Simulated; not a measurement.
One change: `[SiH3][AlH][CH2]CCl` becomes `[SiH3][CH2][AlH][SiH3]`.

PBE0-D4/def2-TZVP geometries, multiplicity 1. Each molecule was computed in one conformer, which needn't be the lowest.

```
                                          property  `[SiH3][AlH][CH2]CCl`
           HOMO–LUMO gap (ωB97M-V/def2-TZVPP) / eV                   9.14
             HOMO–LUMO gap (B3LYP/def2-TZVPP) / eV                   5.10
               LUMO energy (B3LYP/def2-TZVPP) / eV                  -2.24
              HOMO–LUMO gap (PBE0/def2-TZVPP) / eV                   5.50
             LUMO energy (ωB97M-V/def2-TZVPP) / eV                  -0.43
size of the dipole moment (ωB97M-V/def2-TZVPP) / D                   1.79
```

Q: Give the same properties after the change, and the shifts. (Estimate.)

A: The calculation gave: 
| property | `[SiH3][CH2][AlH][SiH3]` | shift |
| --- | --- | --- |
| HOMO–LUMO gap (ωB97M-V/def2-TZVPP) / eV | 9.10 | -0.04 |
| HOMO–LUMO gap (B3LYP/def2-TZVPP) / eV | 5.11 | 0.01 |
| LUMO energy (B3LYP/def2-TZVPP) / eV | -2.08 | 0.16 |
| HOMO–LUMO gap (PBE0/def2-TZVPP) / eV | 5.49 | -0.01 |
| LUMO energy (ωB97M-V/def2-TZVPP) / eV | -0.28 | 0.15 |
| size of the dipole moment (ωB97M-V/def2-TZVPP) / D | 0.65 | -1.14 |

Dipoles are sizes alone; their direction can turn.

B3LYP here is the variant with VWN-RPA as its local correlation; programs differ in this.

Wall-clock times of runs on species here (13 atoms): PBE0-D4/def2-TZVPP single point (2 runs), 4.9 to 6 s each; wB97M-V/def2-TZVPP single point (2 runs), 18 to 23 s each; PBE0-D4/def2-TZVP relaxation (2 runs), 36 s each. They ran on 4 threads of Arm Neoverse N1 or Arm Neoverse V1. The hosts were shared, and the program was a development build.
